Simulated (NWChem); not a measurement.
Species: C2H6InN; SMILES of its parts N#CC.[InH3]

```xyz
10

In     1.1151     0.0725     0.4764
H      1.4368    -1.6309     0.3352
H      1.7299     1.1557    -0.7378
H      0.6487     0.7164     2.0236
C     -3.4999    -0.2338    -1.5199
C     -2.1824    -0.1312    -0.9259
N     -1.1336    -0.0520    -0.4536
H     -3.7982    -1.2899    -1.5857
H     -3.4900     0.1996    -2.5300
H     -4.2319     0.3080    -0.9044
```
Atoms are numbered in this order, from 1.

Results from NWChem. STO-3G and 3-21G are far too small for this property and stand as cheap habits. All runs use the structure optimised with PBE0/def2-SVP (def2 core potentials past Kr). No frequency run checked for a minimum. B3LYP is NWChem's, with the RPA form of VWN correlation. Field at 589 nm.

**Question.** What does the run give for B3LYP/STO-3G (all-electron, non-relativistic)? Quantities: isotropic polarisability (bohr³); anisotropy (bohr³).

**Answer.** 
```
Quantity                          Result
--------------------------------  ------
isotropic polarisability (bohr³)    34.2
anisotropy (bohr³)                  35.3
```
